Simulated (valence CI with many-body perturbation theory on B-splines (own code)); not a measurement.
## Og46+: magnetic and hyperfine properties of the levels

Level of theory: configuration interaction combined with many-body perturbation theory (CI+MBPT): four valence electrons over a frozen Dirac-Fock core [Xe] 4f14, radial functions for each j: 7 s, 7 p, 8 d, 6 f, 4 g, 1 h, with the one-electron correlation potential Σ1, the two-electron term Σ2, the three-electron term Σ3, Breit, model QED; selected CI, second order for the rest, scaled by the run's own slope (own B-spline code, finite nucleus).

The last digits are not significant, and no measured levels were compared; by estimate large intervals hold to a few tenths of a per cent, small ones and those within an open d or f shell to about a per cent. Excitations out of the core, of the other parity, are not computed and may begin above about 149 eV (a cautious bound); beyond it only levels of the ground parity were kept, without lifetimes. The start configuration was taken from a lighter ion of the sequence.

A/g_I is the dipole constant over the nuclear g factor μ/I (μ in nuclear magnetons, uniformly magnetised nucleus), B/Q the quadrupole constant per barn. Both hold the static response of the core; the bare values leave it out. Large factors of s and p1/2 electrons are usually good to 5 to 10 %; those of open d and f shells near neutrality can be off by tens of per cent, and small factors of p3/2, d and f electrons come from cancelling terms and can be off by a factor of two or in sign, in half-filled shells by more. B is blank for J = 1/2, where it vanishes, and for nearly pure S terms. Energies count from the lowest level. Levels with J = 0 are left out.

Levels are named by their leading jj configuration (3d3/2^4 stands for four electrons in 3d with j = 3/2), which in mixed levels can hold well under half, so a name can repeat and another be missing. Letters in brackets count levels of one name in rising energy.

```
                    Level  E (cm⁻¹)      g  A/g_I (MHz)  A/g_I bare  B/Q (MHz/b)  B/Q bare
      (5d3/2^3 5d5/2) J=1    419440  1.496       -13900       -7490         8080      6940
      (5d3/2^3 5d5/2) J=4    457270  1.052        26000       30300        -5260     -7240
      (5d3/2^3 5d5/2) J=2    466390  1.172        15400       20300        43100     39700
      (5d3/2^3 5d5/2) J=3    474550  1.091        22700       27400        32800     29400
(5d3/2^2 5d5/2^2) J=2 [a]    862600  1.356        -2700        2280        17800     16400
(5d3/2^2 5d5/2^2) J=4 [a]    876400  1.134        18800       23600       -19800    -19600
(5d3/2^2 5d5/2^2) J=3 [a]    879600  1.200        12400       17300         6460      5690
    (5d3/2^2 5d5/2^2) J=5    892520  1.086        22600       26800        26500     23500
    (5d3/2^2 5d5/2^2) J=6    903970  1.066        24700       29000        34500     30600
    (5d3/2^2 5d5/2^2) J=1    905600  1.024        29400       34000         7190      6260
(5d3/2^2 5d5/2^2) J=3 [b]    912480  1.040        27600       32200         4600      4120
(5d3/2^2 5d5/2^2) J=4 [b]    918730  1.036        27100       31100        -2750     -1660
(5d3/2^2 5d5/2^2) J=2 [b]    921370  1.066        24700       28900        20400     18700
(5d3/2^2 5d5/2^2) J=2 [c]    956880  0.958        35000       39100        -7630     -7500
(5d3/2^2 5d5/2^2) J=4 [c]    970840  1.170        15500       20400        52600     47900
(5d3/2^2 5d5/2^2) J=2 [d]   1008400  1.076        24300       29000       -27100    -24300
  (5d3/2 5d5/2^3) J=4 [a]   1321900  1.188        13400       18000       -38800    -36200
  (5d3/2 5d5/2^3) J=3 [a]   1323600  1.245         7270       11700         7410      7700
  (5d3/2 5d5/2^3) J=1 [a]   1337700  1.086        20500       23400        10500      8710
      (5d3/2 5d5/2^3) J=5   1346200  1.137        18300       22900       -23900    -22400
      (5d3/2 5d5/2^3) J=6   1349400  1.090        22200       26400        48400     45500
  (5d3/2 5d5/2^3) J=2 [a]   1365800  1.051        26500       31000        23700     20500
  (5d3/2 5d5/2^3) J=3 [b]   1372300  1.086        22700       27000         8870      9640
  (5d3/2 5d5/2^3) J=1 [b]   1410600  1.376        -2260        4240       -23500    -20900
  (5d3/2 5d5/2^3) J=3 [c]   1413300  1.059        25200       29300        43500     38800
  (5d3/2 5d5/2^3) J=4 [b]   1415700  1.055        25500       29600        45900     42900
  (5d3/2 5d5/2^3) J=2 [b]   1422200  1.121        19700       24200       -59500    -54100
            (5d5/2^4) J=4   1798300  1.179        13700       18100       -35500    -31500
            (5d5/2^4) J=2   1822100  1.161        14600       18400        26300     23400
```

Timing: the run behind this took 65 s (wall time) on one thread of Intel Xeon at 2.3 GHz. The host was shared with other jobs, which can slow a run.
